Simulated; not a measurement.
Coulomb parameter of the 5f shell of the einsteinium ion Es2+ in the model configuration [Rn] 5f9 7p2, as a second difference U = [E(n + 0.25) + E(n - 0.25) - 2 E(n)] / (0.25)^2 with all orbitals relaxed. "Bare": the charge of the atom changes with n. "Screened": the 7p shell takes up the change at fixed total charge, which measures U(5f,5f) + U(7p,7p) - 2 U(5f,7p). Method: scalar-relativistic Kohn-Sham, r2SCAN, spin-unpolarised, spherical densities, finite nucleus; meta-GGA in the generalised Kohn-Sham scheme; Fermi nuclear charge, rms radius 5.85 fm (estimated from 0.836 A^(1/3) + 0.57 fm); computed with a radial shooting solver on a logarithmic mesh with Libxc functionals. Estimate both.

Answer. U(bare) = 15.276 eV, U(screened by 7p) = 6.542 eV, against the Slater integral F0(5f,5f) = 23.451 eV with frozen orbitals.

Cost: 5 timed runs behind this took 0.15 s of wall time each, on one thread (processor not recorded).
